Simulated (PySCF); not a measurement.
Cu (SMILES [Cu]), doublet.

PySCF was given this input:
```python
from pyscf import gto, scf, dft

mol = gto.Mole()
mol.atom = '''
    Cu    0.00000000    0.00000000    0.00000000
'''
mol.basis = 'def2-tzvp'
mol.spin = 1
mol.verbose = 4
mol.build()

mf = dft.UKS(mol)
mf.xc = 'x3lyp'
mf.kernel()
mf.analyze()
```

Task: What is the computed HOMO energy (X3LYP/def2-TZVP (PySCF))?

Result: -5.34 eV

Task: Estimate the number of basis functions that X3LYP/def2-TZVP returns for this input.

Result: 45

Task: Predict the total energy from X3LYP/def2-TZVP.

Result: -1640.4498 Eh

These values belong to the state on which the SCF converged, which isn't shown to be the lowest.
